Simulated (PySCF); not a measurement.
Gas-phase reaction: 2 CH3I + 3 C3H4 (allene) + CCl2 ⇌ 2 ICl + 3 C4H6 (cyclic)

Method: PySCF energies plus ideal-gas RRHO corrections (1 bar). † marks an energy on the PBE0/def2-TZVP geometry and frequencies. MP2 and CCSD(T) freeze the core. All species are closed-shell singlets. I: scalar-relativistic def2 core potential, no spin-orbit coupling. MP2 isn't extrapolated to the basis-set limit; its ΔH°(298 K) is -362.7 kJ in def2-SVP and -321.6 kJ in def2-TZVPP. CCSD(T) isn't extrapolated to the basis-set limit; its ΔH°(298 K) is -313.2 kJ in def2-SVP and -277.1 kJ in def2-TZVPP. The harmonic model lacks anharmonicity and excited electronic states, which grow with temperature; levels with a mode under 35 cm⁻¹ are left out. Warning, large T1 diagnostic: CCl2 (CCSD(T)/def2-SVP†).

| level | ΔE electronic, kJ | ΔH°(298 K), kJ | ΔS°(298 K), J/K | ΔG°(1800 K), kJ |
|---|---|---|---|---|
| BLYP/def2-TZVP† | -198 | -162 | -220 | 253 |
| CCSD(T)/def2-SVP† | -349 | -313 | -220 | 102 |
| M06-2X/def2-TZVP† | -321 | -285 | -220 | 130 |
| MP2/def2-SVP† | -398 | -363 | -220 | 53 |
| MP2/def2-TZVPP† | -357 | -322 | -220 | 94 |
| ωB97X-V/def2-TZVP† | -364 | -329 | -220 | 87 |
ΔH° is lowest at MP2/def2-SVP† and highest at BLYP/def2-TZVP†. No reference value is set beside these.
